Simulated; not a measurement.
Several starts with the same atoms were relaxed. [Li(OH)]+. Multiplicity 2 throughout.

Atoms are numbered as in this geometry, which each start damages in one way:

```xyz
3

Li    -0.8574    -0.7307    -0.7117
O      0.1212     0.1091     0.1011
H      0.7361     0.6216     0.6106
```
Charge +1, spin multiplicity 2.

Level of theory: frozen-core CCSD(T)/def2-TZVP, unrestricted as run.

```
                            start                                                                          first stationary point  final structure  point group  ΔE (kcal/mol)
-  ------------------------------  ----------------------------------------------------------------------------------------------  ---------------  -----------  -------------
A  bond Li1-O2 stretched by 0.9 A                                                                                         minimum       same bonds           Cs            0.0
B  all coordinates scaled by 0.88  saddle of order 2 (C∞v; mode on H; against the end: sorted bond angles differing by up to 27°)       same bonds           Cs            0.0
C  all coordinates scaled by 1.25                                                                                         minimum       same bonds           Cs            0.0
D   bond O2-H3 stretched by 1.4 A                                                                                         minimum       same bonds           Cs            0.0
```

A symmetric start tends to keep its symmetry and may stop on a saddle point; such points were followed down their imaginary modes. ΔE is the electronic energy of the final structure above the lowest one found. Bonds are judged by distance (1.2 times the sum of covalent radii, 1.32 for bridging hydrogen, 1.5 where pieces are held stiffly; atoms across a flat four-ring of two O, N, S or halogen bridges, and doubly bridged s-block atoms, are not joined). These are local relaxations, not a global search.
Frozen core orbitals: 1, fewer than the noble-gas cores hold.
